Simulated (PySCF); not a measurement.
Order these species by their calculated properties.

All species are isolated and taken at one optimised geometry, non-relativistic unless stated; the electronic structure was computed with PySCF and density fitting.

The conformers computed, where there is a choice (atom-mapped SMILES and torsion angles):
- `[F:1][CH:2]([F:3])[SiH2:4][n:5]1[cH:6][cH:7][cH:8][cH:9]1`: F1–C2–Si4–N5 -77°, C2–Si4–N5–C6 24°
- `[CH3:1]/[CH:2]=[C:3](\[Cl:4])[C:5](=[O:6])[F:7]`: C2–C3–C5–O6 -177°
- `[CH2:1]=[CH:2][N:3]([CH3:4])[CH2:5][SiH3:6]`: C1–C2–N3–C4 -9°, C2–N3–C5–Si6 79°
- `[CH3:1][O:2][C@H:3]([C:4](=[O:5])[OH:6])[C:7]([F:8])([F:9])[F:10]`: C1–O2–C3–C4 -170°, O2–C3–C4–O5 116°, O2–C3–C7–F8 -85°, H–O6–C4–C3 178°
- `[CH2:1]=[N:2][Si@H:3]([CH3:4])[CH2:5][CH3:6]`: C1–N2–Si3–C4 -124°, N2–Si3–C5–C6 -63°
- `[CH2:1]=[CH:2][CH2:3][Si@@H:4]([Cl:5])/[N:6]=[CH:7]/[C:8]#[N:9]`: C1–C2–C3–Si4 -104°, C2–C3–Si4–Cl5 179°, C3–Si4–N6–C7 114°
- `[CH3:1][O:2][C:3](=[O:4])[CH2:5][O:6][C:7]([F:8])([F:9])[F:10]`: C1–O2–C3–O4 0°, O2–C3–C5–O6 166°, C3–C5–O6–C7 -84°, C5–O6–C7–F8 175°
- `[CH:1]#[C:2][SiH2:3][S:4][CH:5]1[CH2:6][CH2:7]1`: C2–Si3–S4–C5 56°, Si3–S4–C5–C6 79°
- `[CH2:1]=[CH:2][P:3]([CH3:4])[C:5](=[CH2:6])[CH3:7]`: C1–C2–P3–C4 -145°, C2–P3–C5–C6 122°
- `[CH3:1][Si@@H:2]([NH2:3])[CH:4]1[CH2:5][CH2:6]1`: C1–Si2–C4–C5 -86°, H–N3–Si2–C1 -49°, H–N3–Si2–C1 173°
- `[H]/[N:6]=[CH:5]\[C:2]([CH3:1])([CH3:3])[SiH3:4]`: C1–C2–C5–N6 -20°
- `[SiH3:1][O:2][c:3]1[cH:4][n:5][s:6][n:7]1`: Si1–O2–C3–C4 180°
- `[CH:1]#[C:2][P:3]([CH3:4])[CH2:5][CH2:6][CH3:7]`: C2–P3–C5–C6 74°, P3–C5–C6–C7 180°

The conformers of `CCC1=CCCP1` aren't listed.

Question: Rank by lowest singlet excitation, lowest first (TDDFT PBE0/def2-SVPD at GFN2-xTB geometries).
A. `F[C@H]1OCC=C1Cl`
B. `C=CN(C)C[SiH3]`
C. `FC(F)[SiH2]n1cccc1`
D. `C/C=C(\Cl)C(=O)F`
E. `CO[C@H](C(=O)O)C(F)(F)F`

Answer: B (4.92 eV), D (5.22 eV), C (5.44 eV), E (5.71 eV), A (6.49 eV).

Q: By how much do the two ends of that ranking differ?

A: By 1.57 eV, between `F[C@H]1OCC=C1Cl` and `C=CN(C)C[SiH3]`.

Question: Rank by lowest triplet excitation (Tamm–Dancoff), highest first (TDA PBE0/def2-SVPD at GFN2-xTB geometries).
A. `CC(=S)C#CC[SiH3]`
B. `C=CN(C)C[SiH3]`
C. `Cl[Si@H](CC=C)/N=C/C#N`
D. `COC(=O)COC(F)(F)F`
E. `CCC1=CCCP1`
F. `C#C[SiH2]SC1CC1`
G. `C=N[Si@H](C)CC`
H. `CO[C@H](C(=O)O)C(F)(F)F`

Answer: D (5.41 eV), H (5.15 eV), F (4.77 eV), E (4.04 eV), B (3.90 eV), G (3.35 eV), C (2.88 eV), A (1.71 eV).

Question: Rank by dipole moment, highest first (PBE0/def2-SVPD at GFN2-xTB geometries).
A. `COC(=O)COC(F)(F)F`
B. `F[C@H]1OCC=C1Cl`
C. `CC(=C)P(C)C=C`
D. `FC(F)[SiH2]N1C=CC=C1`
E. `C=CC[Si@@H](Cl)/N=C/C#N`
F. `N[Si@@H](C1CC1)C`
G. `C=N[Si@H](C)CC`

Answer: A (4.10 D), E (3.68 D), B (2.76 D), D (1.52 D), C (1.06 D), G (0.75 D), F (0.54 D).

Q: Give the two extremes of that set in atomic units.

A: `C[Si@@H](N)C1CC1`: 0.21 au; `COC(=O)COC(F)(F)F`: 1.61 au.

Question: Rank by HOMO energy, highest first (PBE0/def2-SVPD at GFN2-xTB geometries).
A. `[H]/N=C\C(C)(C)[SiH3]`
B. `[SiH3]Oc1cnsn1`
C. `C[Si@@H](N=C)CC`
D. `C/C=C(\Cl)C(=O)F`
E. `C(C1PCCC=1)C`
F. `COC(=O)COC(F)(F)F`
G. `CO[C@H](C(=O)O)C(F)(F)F`

Answer: E (-6.54 eV), C (-6.84 eV), A (-7.24 eV), B (-7.39 eV), D (-8.10 eV), G (-8.42 eV), F (-8.65 eV).

Question: Rank by electronic spatial extent ⟨r²⟩ about the centre of nuclear charge, lowest first (PBE0/def2-SVPD at GFN2-xTB geometries).
A. `F[C@H]1OCC=C1Cl`
B. `[SiH3]Oc1cnsn1`
C. `c1ccn(c1)[SiH2]C(F)F`
D. `C(/C=N\[H])([SiH3])(C)C`

Answer: D (796 bohr²), A (844 bohr²), B (1156 bohr²), C (1631 bohr²).

Question: Rank by HOMO–LUMO gap, highest first (PBE0/def2-SVPD at GFN2-xTB geometries).
A. `CC(=S)C#CC[SiH3]`
B. `[H]/N=C\C(C)(C)[SiH3]`
C. `C#CP(C)CCC`
D. `FC(F)[SiH2]n1cccc1`
E. `[Si@@H](C)(C1CC1)N`
F. `C#C[SiH2]SC1CC1`
G. `COC(=O)COC(F)(F)F`

Answer: G (8.30 eV), E (7.78 eV), B (6.92 eV), C (6.81 eV), D (6.49 eV), F (6.33 eV), A (3.78 eV).

Q: By how much do the two ends of that ranking differ?

A: By 4.52 eV, between `COC(=O)COC(F)(F)F` and `CC(=S)C#CC[SiH3]`.

Run times: 16 timed runs behind this (TDDFT PBE0/def2-SVPD; inputs of 11 to 18 atoms) needed 22 s to 2.4 min of wall time each (median 61 s), on one thread of various AMD EPYC, Arm Neoverse and Intel Xeon processors (where recorded). Some hosts were shared with other jobs, which can slow a run.
